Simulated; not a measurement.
Consider the formal exchange of groups at a B–Si bond: `OB(F)[SiH2]S` + `OC1=CC1` → `OB(O)F` + `S[SiH2]C1=CC1`.

Calculated with an electronic-structure code (gas phase, PBE0-D4/def2-TZVP geometries, no zero-point term in ΔE). CBS: MP2 limit from def2 TZ/QZ plus the TZ coupled-cluster correction, frozen cores. Functionals use def2-TZVPP. Each species was taken in one conformer, which may not be the lowest.

`OB(F)[SiH2]S`:

```xyz
9

O     0.824   -0.639    1.431
B    -0.107    0.248    1.027
F    -0.717    1.010    1.939
Si   -0.593    0.383   -0.941
S     0.947   -0.516   -2.130
H     0.972   -0.639    2.384
H    -1.918   -0.262   -1.164
H    -0.710    1.796   -1.381
H     1.303   -1.380   -1.165
```

`OC1=CC1`:

```xyz
8

O     0.849    1.614   -0.311
C     0.367    0.437    0.070
C     0.408   -0.552    0.890
C    -0.629   -0.608   -0.230
H     0.363    1.909   -1.087
H     0.802   -1.075    1.740
H    -0.476   -1.284   -1.075
H    -1.685   -0.440    0.003
```

`OB(O)F`:

Cartesian coordinates in Å:
```
O 0.880 0.524 -0.437
B -0.190 -0.237 -0.080
O -0.847 -0.034 1.084
F -0.623 -1.213 -0.878
H 1.252 0.275 -1.286
H -0.471 0.685 1.596
```

`S[SiH2]C1=CC1`:

Cartesian coordinates in Å:
```
S -1.830 -0.712 -1.955
Si -0.913 -1.192 -0.085
C 0.315 0.078 0.389
C 0.737 1.018 1.178
C 1.586 0.808 -0.015
H -2.406 0.414 -1.500
H -0.241 -2.491 -0.331
H -1.924 -1.324 0.993
H 0.587 1.587 2.081
H 1.546 1.520 -0.839
H 2.542 0.295 0.083
```

(1) Is it downhill or uphill in electronic energy at CCSD(T)/CBS, and by how much? (Estimate.)

(2) What do these levels give: ωB97X-V, PBE, MP2/def2-TZVPP, CCSD/def2-TZVPP, CCSD(T)/def2-TZVPP, SCS-MP2/def2-QZVPP? (Estimate.)

Largest T1 diagnostic among the species: 0.013.

## Answers

(1) The calculation gave: Downhill: ΔE = -58.3 kcal/mol.

(2) Computed: ωB97X-V -54.4, PBE -49.9, MP2/def2-TZVPP -60.6, CCSD/def2-TZVPP -58.5, CCSD(T)/def2-TZVPP -57.8, SCS-MP2/def2-QZVPP -60.3 kcal/mol.

From PBE to PBE0 (25 % exact exchange), in def2-TZVPP and without D4, ΔE moves by −3.2 kcal/mol. In def2-TZVPP, CCSD(T) changes the Hartree–Fock value by +3.7 kcal/mol (the triples alone add +0.7 kcal/mol) and MP2 changes it by +0.9 kcal/mol.

Wall times of runs on species here (6 to 11 atoms): PBE0-D4/def2-TZVPP single point (4 runs), 1.1 to 2.8 s each on 2 to 4 threads; wB97X-V/def2-TZVPP single point (4 runs), 2.6 to 7 s each on 2 to 4 threads; MP2/def2-QZVPP single point (4 runs), 6 to 17 s each on 2 to 4 threads; PBE0-D4/def2-TZVP relaxation (4 runs), 10 to 49 s each on 2 to 4 threads; CCSD(T)/def2-TZVPP single point (4 runs), 15 s to 1.8 min each on 2 to 4 threads; PBE0-D4/def2-TZVP vibrational analysis (2 runs), 36 to 63 s each on 2 threads. They ran on various AMD EPYC and Arm Neoverse processors (where recorded). Some hosts were shared, and the program was a development build.
